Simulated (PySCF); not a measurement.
Isomers of C4H4O2Si, mass 111.998 u with the commonest isotopes. Computed with B3LYP/def2-SVPD in PySCF (dipole) on a GFN2-xTB geometry, gas phase. One conformer each, none proved a minimum here; rigid rotors.

Question: Order these by rotational constant C, smallest first.
A. `[CH:1]#[C:2][SiH2:3][C:4](=[O:5])[CH:6]=[O:7]` with C2–Si3–C4–O5 125°, Si3–C4–C6–O7 -73°
B. `O=c1cc([SiH3])c1=O`
C. `[CH:1]#[C:2][C:3]#[C:4][SiH:5]([OH:6])[OH:7]` with C4–Si5–O6–H -92°, C4–Si5–O7–H -55°
D. `[O:1]=[CH:2][C:3]1=[CH:4][SiH2:5][C:6]1=[O:7]` with O1–C2–C3–C4 0°
E. `C#C[SiH]1OC=CO1`
F. `[CH:1]#[C:2][Si:3]([OH:4])([OH:5])[C:6]#[CH:7]` with C2–Si3–O4–H 59°, C2–Si3–O5–H 111°

Answer: C (784.3 MHz), B (1110 MHz), D (1174 MHz), A (1241 MHz), F (1400 MHz), E (1499 MHz).

Question: Order these by dipole moment, smallest first.
A. `[CH:1]#[C:2][C:3]#[C:4][SiH:5]([OH:6])[OH:7]` with C4–Si5–O6–H -92°, C4–Si5–O7–H -55°
B. `[CH:1]#[C:2][Si:3]([OH:4])([OH:5])[C:6]#[CH:7]` with C2–Si3–O4–H 59°, C2–Si3–O5–H 111°
C. `[CH:1]#[C:2][SiH2:3][C:4](=[O:5])[CH:6]=[O:7]` with C2–Si3–C4–O5 125°, Si3–C4–C6–O7 -73°
D. `C#C[SiH]1OC=CO1`
E. `O=C1C=C([SiH3])C1=O`
F. `[O:1]=[CH:2][C:3]1=[CH:4][SiH2:5][C:6]1=[O:7]` with O1–C2–C3–C4 0°

Answer: D (0.81 D), B (1.59 D), A (1.89 D), C (2.91 D), F (3.26 D), E (5.12 D).

Question: Order these by radius of gyration √(Σ m r²/M), largest first.
A. `[CH:1]#[C:2][Si:3]([OH:4])([OH:5])[C:6]#[CH:7]` with C2–Si3–O4–H 59°, C2–Si3–O5–H 111°
B. `[CH:1]#[C:2][SiH2:3][C:4](=[O:5])[CH:6]=[O:7]` with C2–Si3–C4–O5 125°, Si3–C4–C6–O7 -73°
C. `C#C[SiH]1OC=CO1`
D. `[O:1]=[CH:2][C:3]1=[CH:4][SiH2:5][C:6]1=[O:7]` with O1–C2–C3–C4 0°
E. `[CH:1]#[C:2][C:3]#[C:4][SiH:5]([OH:6])[OH:7]` with C4–Si5–O6–H -92°, C4–Si5–O7–H -55°

Answer: E (2.424 Å), B (2.007 Å), D (1.967 Å), A (1.939 Å), C (1.818 Å).

| SMILES | point group | Ia (u·Å²) | Ib (u·Å²) | Ic (u·Å²) | κ | μa (D) | μb (D) | μc (D) |
| --- | --- | --- | --- | --- | --- | --- | --- | --- |
| C#C[Si](O)(O)C#C | near Cs | 200.39 | 281.13 | 361.02 | -0.29 | 0.23 | 0.45 | 1.50 |
| O=CC1=C[SiH2]C1=O | Cs | 125.56 | 310.80 | 430.38 | -0.68 | 2.41 | 2.20 | 0.00 |
| C#C[SiH2]C(=O)C=O | C1 | 171.63 | 323.67 | 407.26 | -0.62 | 2.83 | 0.13 | 0.64 |
| O=c1cc([SiH3])c1=O | Cs | 107.90 | 353.35 | 455.30 | -0.82 | 4.12 | 3.04 | 0.00 |
| C#CC#C[SiH](O)O | – | 74.09 | 597.52 | 644.35 | -0.98 | 1.08 | 1.48 | 0.46 |
| C#C[SiH]1OC=CO1 | Cs | 94.71 | 308.91 | 337.06 | -0.93 | 0.75 | 0.00 | 0.31 |

Run times: 6 timed runs behind this (TDDFT B3LYP/def2-SVPD; inputs of 11 atoms) took 24 to 51 s of wall time each (median 41 s), on one thread of various AMD EPYC and Arm Neoverse processors. The hosts were shared with other jobs, which can slow a run.
